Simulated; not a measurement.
Reaction (ligand exchange at the Si–C bond): `B[SiH2]CBr` + HCl → `B[SiH2]Cl` + `CBr`

Computed with an electronic-structure code on PBE0-D4/def2-TZVP structures; ΔE is electronic, products minus reactants. CCSD(T)/CBS is the MP2 limit (def2-TZVPP, def2-QZVPP) plus CCSD(T) − MP2 in def2-TZVPP, frozen cores. This one scheme is used for every species. Functionals use def2-TZVPP. B3LYP here is the variant with VWN-RPA as its local correlation; programs differ in this. For Br outer-core shells are correlated without core-valence functions, which leaves a few kJ/mol of doubt a bond. Scalar relativity is left out up to krypton. Each species was taken in one conformer, which may not be the lowest.

| level | ΔE (kJ/mol) | difference from CCSD(T)/CBS |
| --- | --- | --- |
| r2SCAN-D4 | -104.5 | -4.5 |
| B3LYP-D4 | -103.8 | -3.8 |
| B2PLYP | -106.3 | -6.3 |
| PBE | -101.7 | -1.7 |
| B3LYP | -108.9 | -8.9 |
| MP2/def2-TZVPP | -100.8 | -0.8 |
| SCS-MP2/def2-TZVPP | -102.8 | -2.8 |
| MP2/def2-QZVPP | -102.3 | -2.3 |
| SCS-MP2/def2-QZVPP | -104.4 | -4.4 |
| CCSD/CBS(def2) | -102.4 | -2.4 |
| CCSD(T)/CBS | -100.0 | 0 |

Largest T1 diagnostic among the species: 0.010.

From PBE to PBE0 (25 % exact exchange), in def2-TZVPP and without D4, ΔE moves by −3.0 kJ/mol. The D4 term adds +5.1 kJ/mol with B3LYP and +2.9 kJ/mol with PBE0; it sums over pairs of atoms, weighted by their polarisabilities, and B3LYP, whose exchange is more repulsive, gets the larger term. In def2-TZVPP, CCSD(T) changes the Hartree–Fock value by +22.2 kJ/mol (the triples alone add +2.4 kJ/mol) and MP2 changes it by +18.9 kJ/mol.

CCSD(T)/CBS has its own doubt, a few kJ/mol and more with outer-core shells, so smaller differences from it don't rank the levels.

Wall-clock times of runs on species here (2 to 10 atoms): CCSD(T)/def2-QZVPP single point, 0.95 s on 2 threads; B3LYP-D4/def2-TZVPP single point (4 runs), 0.25 to 4.8 s each on 2 to 4 threads; MP2/def2-QZVPP single point (3 runs), 7.5 to 22 s each on 2 to 4 threads; PBE0-D4/def2-TZVP vibrational analysis (3 runs), 1.5 to 45 s each on 2 threads. The processor was Arm Neoverse V2 (where recorded). Some hosts were shared, and the program was a development build.
